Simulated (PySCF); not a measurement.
Isomers of C7H5FO, mass 124.032 u with the commonest isotopes. The calculation used PBE0-D3(BJ)/def2-TZVP geometry optimisation, gas phase in PySCF. One conformer each, none proved a minimum here; rigid rotors.

Question: Order these by radius of gyration √(Σ m r²/M), largest first.
A. `[O:1]=[CH:2][c:3]1[cH:4][cH:5][c:6]([F:7])[cH:8][cH:9]1` with O1–C2–C3–C4 0°
B. `[O:1]=[CH:2][c:3]1[cH:4][cH:5][cH:6][cH:7][c:8]1[F:9]` with O1–C2–C3–C4 1°
C. `[O:1]=[C:2]([F:3])[c:4]1[cH:5][cH:6][cH:7][cH:8][cH:9]1` with O1–C2–C4–C5 -179°
D. `[O:1]=[CH:2][c:3]1[cH:4][cH:5][cH:6][c:7]([F:8])[cH:9]1` with O1–C2–C3–C4 0°

Answer: A (2.219 Å), D (2.174 Å), C (2.092 Å), B (2.039 Å).

Question: Order these by rotational constant A, largest first.
A. `[O:1]=[CH:2][c:3]1[cH:4][cH:5][cH:6][c:7]([F:8])[cH:9]1` with O1–C2–C3–C4 0°
B. `[O:1]=[CH:2][c:3]1[cH:4][cH:5][cH:6][cH:7][c:8]1[F:9]` with O1–C2–C3–C4 1°
C. `[O:1]=[CH:2][c:3]1[cH:4][cH:5][c:6]([F:7])[cH:8][cH:9]1` with O1–C2–C3–C4 0°
D. `[O:1]=[C:2]([F:3])[c:4]1[cH:5][cH:6][cH:7][cH:8][cH:9]1` with O1–C2–C4–C5 -179°

Answer: C (5163 MHz), D (3875 MHz), A (3698 MHz), B (2588 MHz).

Question: Order these by rotational constant C, largest first.
A. `[O:1]=[CH:2][c:3]1[cH:4][cH:5][c:6]([F:7])[cH:8][cH:9]1` with O1–C2–C3–C4 0°
B. `[O:1]=[CH:2][c:3]1[cH:4][cH:5][cH:6][cH:7][c:8]1[F:9]` with O1–C2–C3–C4 1°
C. `[O:1]=[C:2]([F:3])[c:4]1[cH:5][cH:6][cH:7][cH:8][cH:9]1` with O1–C2–C4–C5 -179°
D. `[O:1]=[CH:2][c:3]1[cH:4][cH:5][cH:6][c:7]([F:8])[cH:9]1` with O1–C2–C3–C4 0°

Answer: B (979.8 MHz), C (931.3 MHz), D (862.2 MHz), A (827.2 MHz).

| SMILES | point group | Ia (u·Å²) | Ib (u·Å²) | Ic (u·Å²) | κ | μa (D) | μb (D) | μc (D) |
| --- | --- | --- | --- | --- | --- | --- | --- | --- |
| O=Cc1ccc(F)cc1 | Cs | 97.88 | 513.05 | 610.92 | -0.93 | 1.78 | 1.53 | 0.01 |
| O=Cc1ccccc1F | Cs | 195.26 | 320.54 | 515.79 | -0.26 | 3.45 | 0.04 | 0.03 |
| O=Cc1cccc(F)c1 | Cs | 136.66 | 449.47 | 586.12 | -0.82 | 2.06 | 0.50 | 0.00 |
| O=C(F)c1ccccc1 | Cs | 130.41 | 412.25 | 542.65 | -0.80 | 3.85 | 0.79 | 0.01 |

Run times: 4 timed runs behind this (PBE0-D3(BJ)/def2-TZVP geometry optimisation; inputs of 14 atoms) needed 4.2 to 19 min of wall time each, on 2 threads of various AMD EPYC and Intel Xeon processors. The hosts were shared with other jobs.
